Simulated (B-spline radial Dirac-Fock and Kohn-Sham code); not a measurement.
# Muonic isotope shifts in radium

Method: the Dirac equation of a negative muon with reduced mass in the field of a spherical finite nucleus, with the Uehling potential to all orders; nuclear polarisation, deformation, hyperfine structure, self-energy, higher-order vacuum polarisation, relativistic recoil and electron screening are left out. Computed with a B-spline atomic structure program. Nuclear charge: Fermi distribution (skin thickness 2.3 fm); radii from Angeli and Marinova (2013). Reference ²²²Ra, radius 5.6874 fm: 2p3/2 → 1s1/2 6281 keV, 3d5/2 → 2p3/2 2817 keV.

```
  A  radius (fm)  δ⟨r²⟩ (fm²)  shift 2p3/2 → 1s (keV)  shift 3d5/2 → 2p3/2 (keV)
208        5.585       -1.154                 +102.93                     +13.20
209       5.5853       -1.151                 +102.63                     +13.17
210       5.5917       -1.079                  +96.12                     +12.35
211       5.5929       -1.066                  +94.90                     +12.20
212       5.5991       -0.997                  +88.61                     +11.40
213        5.602       -0.964                  +85.67                     +11.03
214       5.6079       -0.898                  +79.69                     +10.28
220       5.6683       -0.217                  +19.00                      +2.48
221       5.6795       -0.090                   +7.85                      +1.02
223       5.6973       +0.113                   -9.81                      -1.29
224       5.7046       +0.196                  -17.04                      -2.23
225        5.715       +0.315                  -27.30                      -3.59
226       5.7211       +0.384                  -33.31                      -4.38
227       5.7283       +0.467                  -40.39                      -5.31
228        5.737       +0.567                  -48.93                      -6.45
229       5.7455       +0.664                  -57.26                      -7.56
230       5.7551       +0.775                  -66.64                      -8.81
232       5.7714       +0.963                  -82.52                     -10.94
```
